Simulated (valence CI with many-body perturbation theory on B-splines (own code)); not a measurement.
Fr XLIX: key properties

Computed by configuration interaction combined with many-body perturbation theory (CI+MBPT): three valence electrons over a frozen Dirac-Fock core [Kr], radial functions for each j: 9 s, 9 p, 10 d, 8 f, 5 g, 3 h, 1 i, with the one-electron correlation potential Σ1 (screened to all orders), the two-electron term Σ2, the three-electron term Σ3, Breit, model QED; selected single and double excitations, second order for the rest (own B-spline code, finite nucleus).

No measured spectrum was set against this ion. As an estimate, large intervals hold to a few tenths of a per cent, small ones and those within an open d or f shell to about a per cent. Only levels of the ground parity were solved; by the run's estimate the other parity begins above the list, which can be wrong where configurations are misplaced.

Levels are named by their leading jj configuration (3d3/2^4 stands for four electrons in 3d with j = 3/2), which in mixed levels can hold well under half, so a name can repeat and another be missing.

Rates and lifetimes use the calculated energies. Strong lines usually hold to 10 to 20 %, long lifetimes can be off by a factor of two.

Question: What is the ground level?

Answer: (4d3/2^3) J=3/2, composition 42 % 4d³ ⁴F + 41 % 4d³ ²D + 12 % 4d³ ²P, g = 0.738.

Question: Name the longest-lived excited levels whose lifetime is computed, and their main decay.

Answer: (4d3/2^2 4d5/2) J=9/2 at 362140 cm⁻¹ lives 4860 s, mostly by E2 to (4d3/2^2 4d5/2) J=5/2.

Question: How well does LS coupling describe the low levels?

Answer: Among the lowest 19 levels the leading LS term, summed over configurations, holds 57 % on average. For single configurations the figures are 57 % in LS and 99 % in jj coupling. Terms mix most in the J = 3/2 level at 342240 cm⁻¹, where the leading one holds 38 %.

Question: What is the ionisation energy?

Answer: 2633.6 eV; NIST lists 2631 ± 4 eV (theoretical).

The run behind this took 65 s on one thread of Arm Neoverse V1. The host was shared, so the time is rough.
